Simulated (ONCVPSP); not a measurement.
## Varying the ONCV potential for Pa (Z = 91)

Base potential:

protactinium, optimised norm-conserving Vanderbilt (ONCV), made with ONCVPSP 4.0.1 (LDA (Perdew-Zunger), scalar-relativistic). Core [Xe] 4f14 5d10, reference 5f2 6s2 6p6 6d1 7s2. Waves: 6s+7s: rc 2.25 bohr, ncon 4, nbas 7, qcut 5.2 1/bohr, 3 projectors, debl 2.8 Ha; 6p: rc 2.75 bohr, ncon 3, nbas 8, qcut 5.5 1/bohr, 3 projectors, debl 2.8 Ha; 6d: rc 3.00 bohr, ncon 3, nbas 7, qcut 3.5 1/bohr, 2 projectors, debl 0.5 Ha; 5f: rc 2.00 bohr, ncon 5, nbas 9, qcut 9.9 1/bohr, 2 projectors, debl 3.3 Ha. Local part: polynomial inside 1.85 bohr (lpopt 5, dvloc0 2 Ha). Core correction: none.

Cutoffs, loose and tight: the cutoffs (Ha) at which the residual kinetic energy of the hardest occupied pseudo-wave falls to 1 and 0.1 mHa per electron. They do not see the model core or the augmentation charge, which bear on the density cutoff. Test errors are all-electron minus pseudo excitation energies from the reference, over the configurations 5f2 6s2 6p6 6d1 7s1; 5f2 6s2 6p6 6d1 7s0; 5f2 6s2 6p6 6d0 7s0; 5f2 6s2 6p6 6d0 7s2. A dash means not determined; rows that change the core or the reference have their own tests. The largest error is taken over the tests solved by every variant that gives reliable tests at all: 5f2 6s2 6p6 6d0 7s2; 5f2 6s2 6p6 6d1 7s0; 5f2 6s2 6p6 6d1 7s1.

| change | outcome | cutoff, loose | cutoff, tight | bound ghosts | GHOST(+) flags above zero | largest test error (meV) |
| --- | --- | --- | --- | --- | --- | --- |
| base | generated | 35 Ha | 39 Ha | none | s | -9.3 |
| core correction Teter function, fcfact 3.5, rcfact 1.2 | generated | 35 Ha | 39 Ha | none | s | -9.8 |
| d: qcut 4 | generated | 35 Ha | 39 Ha | none | s | -9.3 |
| local potential polynomial inside 1.60 bohr (lpopt 4, dvloc0 1 Ha) | generated | 35 Ha | 39 Ha | none | s, p | -9.4 |
| p: rc 4.02 | generated, projector energies reset by the program | 35 Ha | 39 Ha | none | s, p | -9.9 |
| f: debl 0.65 | generated | 35 Ha | 39 Ha | none | s | -9.3 |
| p: nproj 2 | generated | 35 Ha | 39 Ha | none | s | -9.3 |
| p: rc 3.56 | generated, projector energies reset by the program | 35 Ha | 39 Ha | none | s | -9.3 |

What comes out with this change to the base: s: qcut 5.3; p: qcut 5.6; d: qcut 3.6; f: qcut 10.1?

outcome: generated; cutoff, loose: 35 Ha; cutoff, tight: 40 Ha; bound ghosts: none; GHOST(+) flags above zero: s; largest test error (meV): -9.3.

What comes out with this change to the base: f: qcut 13.9?

outcome: generated; cutoff, loose: 68 Ha; cutoff, tight: 75 Ha; bound ghosts: none; GHOST(+) flags above zero: s; largest test error (meV): -8.3.

What comes out with this change to the base: reference 5f1.5 6s2 6p6 6d1.5 7s2?

outcome: generated; cutoff, loose: 35 Ha; cutoff, tight: 40 Ha; bound ghosts: none; GHOST(+) flags above zero: s; largest test error (meV): -19.

Time and hardware: 11 timed runs behind this took 5.8 to 7.1 s of wall time each (median 6.3 s), on one thread (processor not recorded).
